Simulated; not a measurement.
Computed with an electronic-structure code on PBE0-D4/def2-TZVP structures; ΔE is electronic, products minus reactants. CCSD(T)/CBS adds triple-zeta CCSD(T) − MP2 to the extrapolated MP2 energy (def2 sets, frozen cores). For Ga outer-core shells are correlated without core-valence functions, which leaves a few kJ/mol of doubt a bond. Scalar relativity is left out up to krypton. One conformer a species, not always the lowest.

Reaction (substitution at a C–O bond): `C[O][Ga]([NH2])[NH2]` + `C=C[Si](N)(O)Cl` → `C=C[Si](N)(Cl)OC` + `[NH2][Ga]([NH2])[OH]`

```json
{"species": "`C[O][Ga]([NH2])[NH2]`", "SCS-MP2/def2-TZVPP energy (Eh)": "-2150.16296"}
{"species": "`C=C[Si](N)(O)Cl`", "SCS-MP2/def2-TZVPP energy (Eh)": "-958.29420"}
{"species": "`C=C[Si](N)(Cl)OC`", "SCS-MP2/def2-TZVPP energy (Eh)": "-997.49768"}
{"species": "`[NH2][Ga]([NH2])[OH]`", "SCS-MP2/def2-TZVPP energy (Eh)": "-2110.96272"}
```

(1) Work out ΔE.

Largest T1 diagnostic among the species: 0.013.

Answers

(1) ΔE = (-997.49768) + (-2110.96272) − (-2150.16296) − (-958.29420) = -0.00324 Eh = -8.5 kJ/mol. CCSD(T)/CBS gives -9.2 kJ/mol.

Wall-clock times of runs on species here: PBE0-D4/def2-TZVP vibrational analysis (2 runs), 79 s to 8.5 min each. They ran on 4 threads of Arm Neoverse V2 or Intel Xeon at 2.5 GHz. Shared hosts; development build.
